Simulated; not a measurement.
The numbers below are computed, except where a source is named.
Al, configuration [Ne] 3s2 3p0.75 4s0.25 (fractional occupations, a model configuration).

Code: a radial shooting solver on a logarithmic mesh with Libxc functionals. Model: scalar-relativistic Kohn-Sham, PBEsol, spin-polarised, spherical densities, point nucleus; open shells are filled with parallel spins first.

Energy parts (hartree):
| part | energy |
|---|---|
| total | -242.17846 |
| kinetic | 242.56283 |
| electron-nucleus | -579.27785 |
| Hartree | 112.43582 |
| exchange-correlation | -17.89926 |

Orbitals (lengths in bohr, moments of r in powers of bohr; <r^-3> diverges for s and p1/2):
orbital,occ.,eigenvalue (hartree),<r^-3>
1s up,1,-55.44946,-
1s down,1,-55.44800,-
2s up,1,-4.00036,-
2s down,1,-3.99867,-
2p up,3,-2.59292,35.72
2p down,3,-2.59069,35.71
3s up,1,-0.32359,-
3s down,1,-0.30027,-
3p up,0.75,-0.13381,1.464
3p down,0,-0.10933,1.477
4s up,0.25,-0.03018,-
4p up,0,-0.01168,0.07609

The highest occupied level is 4s up at -0.821 eV. The configuration is held as typed, so some empty levels lie below it. Spin moment in Bohr magnetons: 1.

The calculation behind this needed 0.21 s on one thread (processor not recorded).
